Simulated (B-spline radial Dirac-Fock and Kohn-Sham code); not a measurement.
Z = 85 (astatine), transition energy 471 keV. Model: a Dirac-Hartree-Slater potential of the neutral atom with a Latter tail (no hole, which puts coefficients of high multipoles low close above an edge), finite nucleus with surface currents. Program: a radial atomic solver. Subshells that would emit electrons below 1 keV are left out.

Q: A pure transition shows α(K) = 0.366, L1/L2 = 6.68 and L1/L3 = 24.2. What is its multipolarity?
A. E4
B. E3
C. E1
D. M3
E. E2
F. M2
G. M4
H. M1

A: F. For comparison, α(K), L1/L2, L1/L3 are E1 0.00991, 6.35, 9.47; E2 0.0259, 0.931, 2.64; E3 0.0653, 0.407, 1.66; E4 0.160, 0.275, 1.31; M1 0.133, 9.26, 157; M3 0.827, 4.77, 5.76; M4 1.84, 3.65, 2.45.

Values without a named source are computed, but for edge energies of neutral atoms, which are taken from tables.
